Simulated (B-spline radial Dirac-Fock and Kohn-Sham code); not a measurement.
**What relativity does to the binding energies of Np⁵⁷⁺**

System: the Np⁵⁷⁺ ion, configuration [Ar] 3d10 4s2 4p6.

Both columns are ΔSCF binding energies of the configuration average from a radial finite-basis atomic code: non-relativistic Hartree-Fock with a point nucleus, and Dirac-Fock with a finite nucleus and the Coulomb interaction alone, averaged over the two j levels with weights 2j+1.

| shell | Hartree-Fock (eV) | Dirac-Fock (eV) | shift (eV) | shift (%) |
| --- | --- | --- | --- | --- |
| 1s | 106584.7 | 122720.6 | +16135.93 | +15.14 |
| 2s | 21313.0 | 25812.3 | +4499.32 | +21.11 |
| 2p | 20713.0 | 22289.9 | +1576.96 | +7.61 |
| 3s | 7672.4 | 8899.8 | +1227.39 | +16.00 |
| 3p | 7390.2 | 7884.7 | +494.50 | +6.69 |
| 3d | 6876.9 | 6882.3 | +5.43 | +0.08 |
| 4s | 3784.9 | 4223.0 | +438.14 | +11.58 |
| 4p | 3643.6 | 3831.3 | +187.72 | +5.15 |

Relativity binds 1s, 2s, 2p, 3s, 3p, 3d, 4s, 4p more strongly, among those listed most of all 2s in relative terms.

Values without a named source are computed, but for edge energies of neutral atoms, which are taken from tables.
